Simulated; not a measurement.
# Nudged elastic band run: FGaH$_{7}$N

The input (input.yaml):

```yaml
crystal:
  periodic: [false, false, false]
  atoms:
    - { symbol: Ga, position_ang: [-0.563782, -0.254683, -1.119376] }
    - { symbol: H, position_ang: [0.185197, 1.194363, -1.239624] }
    - { symbol: H, position_ang: [0.310238, -1.477499, -1.617749] }
    - { symbol: H, position_ang: [-2.136158, -0.179606, -1.298721] }
    - { symbol: H, position_ang: [0.555118, 0.105312, 1.210771] }
    - { symbol: "N", position_ang: [-0.313647, -0.433, 1.0231] }
    - { symbol: H, position_ang: [1.308736, 1.287254, -0.319769] }
    - { symbol: F, position_ang: [1.907435, 1.18275, 0.441108] }
    - { symbol: H, position_ang: [-0.173786, -1.401053, 1.343814] }
    - { symbol: H, position_ang: [-1.079351, -0.02384, 1.576346] }
basis:
  gaussian: { orbitals: def2-SVP }
hamiltonian:
  xc: blyp
neb:
  order_check: false
  images: 5
  f_tol: 0.03
  max_iterations: 60
  final_atoms:
    - { symbol: Ga, position_ang: [-0.731752, -0.76370143, -0.98457802] }
    - { symbol: H, position_ang: [2.40729018, 2.88819275, -0.48295267] }
    - { symbol: H, position_ang: [0.00473624, -2.0984576, -1.40971216] }
    - { symbol: H, position_ang: [-2.25173011, -0.37187681, -1.18602531] }
    - { symbol: H, position_ang: [0.13509121, 0.09657529, 1.25989216] }
    - { symbol: "N", position_ang: [-0.48914915, -0.72298558, 1.1850115] }
    - { symbol: H, position_ang: [1.89944596, 2.34026594, -0.66708121] }
    - { symbol: F, position_ang: [0.37204015, 0.69356066, -1.05501557] }
    - { symbol: H, position_ang: [-0.00817686, -1.5312136, 1.60450278] }
    - { symbol: H, position_ang: [-1.33779563, -0.53036162, 1.73585851] }
  initial_path:
    images:
      - { positions_ang: [[-0.563782, -0.254683, -1.119376], [0.185197, 1.194363, -1.239624], [0.310238, -1.477499, -1.617749], [-2.136158, -0.179606, -1.298721], [0.555118, 0.105312, 1.210771], [-0.313647, -0.433, 1.0231], [1.308736, 1.287254, -0.319769], [1.907435, 1.18275, 0.441108], [-0.173786, -1.401053, 1.343814], [-1.079351, -0.02384, 1.576346]] }
      - { positions_ang: [[-0.53745064, -0.26279445, -1.08753266], [0.1869077, 1.33663592, -1.1975513], [0.41151269, -1.39107918, -1.60213915], [-2.06310674, -0.19181091, -1.40549568], [0.63494836, 0.08583608, 1.1228084], [-0.34427971, -0.44601383, 1.0880236], [1.15982615, 1.26077365, -0.39040024], [1.80083866, 0.97965868, 0.36125376], [-0.22077935, -1.39660414, 1.44301706], [-1.02841711, 0.02539619, 1.6679162]] }
      - { positions_ang: [[-0.51111928, -0.2709059, -1.05568933], [0.18861841, 1.47890883, -1.15547859], [0.51278737, -1.30465936, -1.58652931], [-1.99005548, -0.20401583, -1.51227036], [0.71477871, 0.06636016, 1.0348458], [-0.37491242, -0.45902766, 1.15294721], [1.01091629, 1.2342933, -0.46103147], [1.69424232, 0.77656737, 0.28139953], [-0.2677727, -1.39215528, 1.54222012], [-0.97748322, 0.07463238, 1.7594864]] }
      - { positions_ang: [[-0.48478792, -0.27901735, -1.02384599], [0.19032911, 1.62118175, -1.11340589], [0.61406206, -1.21823954, -1.57091946], [-1.91700422, -0.21622074, -1.61904504], [0.79460907, 0.04688423, 0.9468832], [-0.40554512, -0.47204149, 1.21787081], [0.86200644, 1.20781295, -0.53166271], [1.58764598, 0.57347605, 0.20154529], [-0.31476606, -1.38770643, 1.64142318], [-0.92654933, 0.12386857, 1.8510566]] }
      - { positions_ang: [[-0.56710928, -0.44057871, -1.01075667], [0.92931613, 2.04351875, -0.90325482], [0.41095345, -1.51164556, -1.5171837], [-2.02857952, -0.26810609, -1.47470513], [0.57476978, 0.06344792, 1.05121952], [-0.43341313, -0.55568952, 1.20691771], [1.20781961, 1.58529728, -0.57680221], [1.18244404, 0.61350425, -0.21730833], [-0.21256966, -1.43554215, 1.62911638], [-1.06363143, -0.09420816, 1.81265724]] }
      - { positions_ang: [[-0.64943064, -0.60214007, -0.99766735], [1.66830316, 2.46585575, -0.69310375], [0.20784484, -1.80505158, -1.46344793], [-2.14015482, -0.31999145, -1.33036522], [0.3549305, 0.08001161, 1.15555584], [-0.46128114, -0.63933755, 1.19596461], [1.55363278, 1.96278161, -0.62194171], [0.77724209, 0.65353246, -0.63616195], [-0.11037326, -1.48337788, 1.61680958], [-1.20071353, -0.31228489, 1.77425787]] }
      - { positions_ang: [[-0.731752, -0.76370143, -0.98457802], [2.40729018, 2.88819275, -0.48295267], [0.00473624, -2.0984576, -1.40971216], [-2.25173011, -0.37187681, -1.18602531], [0.13509121, 0.09657529, 1.25989216], [-0.48914915, -0.72298558, 1.1850115], [1.89944596, 2.34026594, -0.66708121], [0.37204015, 0.69356066, -1.05501557], [-0.00817686, -1.5312136, 1.60450278], [-1.33779563, -0.53036162, 1.73585851]] }
```

Run as:

```bash
$ dft run input.yaml --threads 2 --pin off --max-ram 3072MiB --backend cpu --events-out ev --progress --plain --runs-dir out
```

Output, in part (warnings, iteration lines, the closing report on the highest movable image, with atoms numbered from 0):

```
NEB end point (image 0): max|allowed force component| = 1.135e-2 eV/Å (the criterion of neb.relax_end_points is 1.000e-2)
NEB end point (image 6): max|allowed force component| = 2.025e-2 eV/Å (the criterion of neb.relax_end_points is 1.000e-2)
NEB iter   1: max|band force component| = 1.941e1 eV/Å  barrier→ = 4.6603 eV  barrier← = 5.3481 eV  Δτ_max = 0.2000 Å  (188 SCF iters)
NEB iter   2: max|band force component| = 4.957e0 eV/Å  barrier→ = 1.7055 eV  barrier← = 2.3933 eV  Δτ_max = 0.2000 Å  (155 SCF iters)
NEB iter   3: max|band force component| = 3.004e0 eV/Å  barrier→ = 1.3898 eV  barrier← = 2.0776 eV  Δτ_max = 0.2000 Å  (167 SCF iters)
NEB iter   4: max|band force component| = 2.447e0 eV/Å  barrier→ = 1.2444 eV  barrier← = 1.9323 eV  Δτ_max = 0.2000 Å  (160 SCF iters)
NEB iter   5: max|band force component| = 2.304e0 eV/Å  barrier→ = 1.1000 eV  barrier← = 1.7878 eV  Δτ_max = 0.1968 Å  (144 SCF iters)
NEB iter   6: max|band force component| = 1.990e0 eV/Å  barrier→ = 0.7777 eV  barrier← = 1.4655 eV  Δτ_max = 0.1991 Å  (155 SCF iters)
NEB iter   7: max|band force component| = 1.489e0 eV/Å  barrier→ = 0.5346 eV  barrier← = 1.2224 eV  Δτ_max = 0.1840 Å  (153 SCF iters)
NEB iter   8: max|band force component| = 1.062e0 eV/Å  barrier→ = 0.4748 eV  barrier← = 1.1626 eV  Δτ_max = 0.1625 Å  (142 SCF iters)
NEB iter   9: max|band force component| = 7.584e-1 eV/Å  barrier→ = 0.3839 eV  barrier← = 1.0717 eV  Δτ_max = 0.1979 Å  (140 SCF iters)
NEB iter  10: max|band force component| = 5.392e-1 eV/Å  barrier→ = 0.3032 eV  barrier← = 0.9910 eV  CI = image 1  Δτ_max = 0.2000 Å  (140 SCF iters)
NEB iter  11: max|band force component| = 1.020e0 eV/Å  barrier→ = 0.5809 eV  barrier← = 1.2687 eV  CI = image 1  Δτ_max = 0.0997 Å  (142 SCF iters)
NEB iter  12: max|band force component| = 8.859e-1 eV/Å  barrier→ = 0.5672 eV  barrier← = 1.2550 eV  CI = image 1  Δτ_max = 0.0994 Å  (142 SCF iters)
NEB iter  13: max|band force component| = 1.081e0 eV/Å  barrier→ = 0.6120 eV  barrier← = 1.2998 eV  CI = image 1  Δτ_max = 0.1983 Å  (144 SCF iters)
NEB iter  14: max|band force component| = 9.329e-1 eV/Å  barrier→ = 0.6389 eV  barrier← = 1.3267 eV  CI = image 1  Δτ_max = 0.1808 Å  (141 SCF iters)
NEB iter  15: max|band force component| = 1.245e0 eV/Å  barrier→ = 0.9105 eV  barrier← = 1.5983 eV  CI = image 1  Δτ_max = 0.0950 Å  (149 SCF iters)
NEB iter  16: max|band force component| = 4.069e-1 eV/Å  barrier→ = 0.8928 eV  barrier← = 1.5806 eV  CI = image 1  Δτ_max = 0.0935 Å  (144 SCF iters)
NEB iter  17: max|band force component| = 3.410e-1 eV/Å  barrier→ = 0.8527 eV  barrier← = 1.5405 eV  CI = image 1  Δτ_max = 0.0936 Å  (143 SCF iters)
NEB iter  18: max|band force component| = 2.530e-1 eV/Å  barrier→ = 0.8102 eV  barrier← = 1.4980 eV  CI = image 1  Δτ_max = 0.0925 Å  (143 SCF iters)
NEB iter  19: max|band force component| = 3.178e-1 eV/Å  barrier→ = 0.7808 eV  barrier← = 1.4686 eV  CI = image 1  Δτ_max = 0.0461 Å  (144 SCF iters)
NEB iter  20: max|band force component| = 2.671e-1 eV/Å  barrier→ = 0.7658 eV  barrier← = 1.4536 eV  CI = image 1  Δτ_max = 0.0459 Å  (144 SCF iters)
NEB iter  21: max|band force component| = 1.432e-1 eV/Å  barrier→ = 0.7545 eV  barrier← = 1.4423 eV  CI = image 1  Δτ_max = 0.0738 Å  (146 SCF iters)
NEB iter  22: max|band force component| = 1.391e-1 eV/Å  barrier→ = 0.7398 eV  barrier← = 1.4276 eV  CI = image 1  Δτ_max = 0.0374 Å  (144 SCF iters)
NEB iter  23: max|band force component| = 7.456e-2 eV/Å  barrier→ = 0.7334 eV  barrier← = 1.4212 eV  CI = image 1  Δτ_max = 0.0377 Å  (139 SCF iters)
NEB iter  24: max|band force component| = 6.252e-2 eV/Å  barrier→ = 0.7286 eV  barrier← = 1.4165 eV  CI = image 1  Δτ_max = 0.0377 Å  (147 SCF iters)
NEB iter  25: max|band force component| = 6.816e-2 eV/Å  barrier→ = 0.7254 eV  barrier← = 1.4132 eV  CI = image 1  Δτ_max = 0.0377 Å  (146 SCF iters)
NEB iter  26: max|band force component| = 5.748e-2 eV/Å  barrier→ = 0.7234 eV  barrier← = 1.4112 eV  CI = image 1  Δτ_max = 0.0376 Å  (140 SCF iters)
NEB iter  27: max|band force component| = 3.294e-2 eV/Å  barrier→ = 0.7222 eV  barrier← = 1.4100 eV  CI = image 1  Δτ_max = 0.0285 Å  (138 SCF iters)
NEB iter  28: max|band force component| = 2.829e-2 eV/Å  barrier→ = 0.7221 eV  barrier← = 1.4099 eV  CI = image 1  Δτ_max = 0.0235 Å  (140 SCF iters)
NEB iter  29: max|band force component| = 5.314e-2 eV/Å  barrier→ = 0.7227 eV  barrier← = 1.4105 eV  CI = image 1  Δτ_max = 0.0118 Å  (30 SCF iters)
NEB iter  30: max|band force component| = 1.166e-2 eV/Å  barrier→ = 0.7220 eV  barrier← = 1.4098 eV  CI = image 1  Δτ_max = 0.0000 Å  (264 SCF iters)
Total energy: -56689.05797096 eV, -2083.2844552094 hartree
Atom 0 at    -0.274012    -0.080448    -0.942022 Å, force    -0.004318     0.011420    -0.000850 eV/Å
Atom 1 at     0.651449     1.137142    -1.917405 Å, force     0.001559     0.003892     0.006362 eV/Å
Atom 2 at     0.348739    -1.446106    -1.432788 Å, force     0.001826     0.000352     0.006802 eV/Å
Atom 3 at    -1.740728     0.503019    -0.978797 Å, force    -0.002296    -0.004632     0.000897 eV/Å
Atom 4 at     0.331499     0.010729     1.685338 Å, force     0.009736     0.003438    -0.009473 eV/Å
Atom 5 at    -0.329990    -0.649251     1.252746 Å, force    -0.006259     0.001752     0.008396 eV/Å
Atom 6 at     1.066806     1.382418    -0.971738 Å, force     0.000124    -0.007932    -0.010152 eV/Å
Atom 7 at     1.200606     1.275727     0.153135 Å, force     0.000554    -0.001688     0.006514 eV/Å
Atom 8 at    -0.006196    -1.606307     1.449480 Å, force    -0.001959     0.000055     0.001039 eV/Å
Atom 9 at    -1.248173    -0.526924     1.701953 Å, force     0.001034    -0.006657    -0.009535 eV/Å
Dipole moment:    -0.238882    -0.441720     0.773081 e Å
```

It converged. The band force fell under the threshold earlier too, but the program's further tests of the path sent the band on. Neighbouring images differ by up to 1.2 eV, so the band resolves the path poorly. A vibrational analysis at the climbing image gives one clearly imaginary mode, 615i cm⁻¹: a first-order saddle point. The orbitals stay closed-shell, which can raise the energy where a bond breaks towards radicals; this wasn't checked here.

Final band (atoms are numbered from 1 in the order of the input):

```tsv
image	path coordinate (Å)	energy (eV)	Ga1–H2 (Å)	H7–F8 (Å)	Ga1–F8 (Å)
0	0.00	0.00	1.64	0.97	3.26
1	1.85	0.72	1.81	1.14	2.28
2	3.04	-0.48	2.65	1.96	1.86
3	4.23	-0.65	3.70	2.25	1.83
4	5.43	-0.68	4.44	2.28	1.83
5	6.62	-0.69	4.81	2.28	1.83
6	7.81	-0.69	4.84	2.28	1.83
```

Time of the run: 3.9 min on 2 threads of Arm Neoverse V1, with other jobs on the host, peak memory 0.13 GiB.
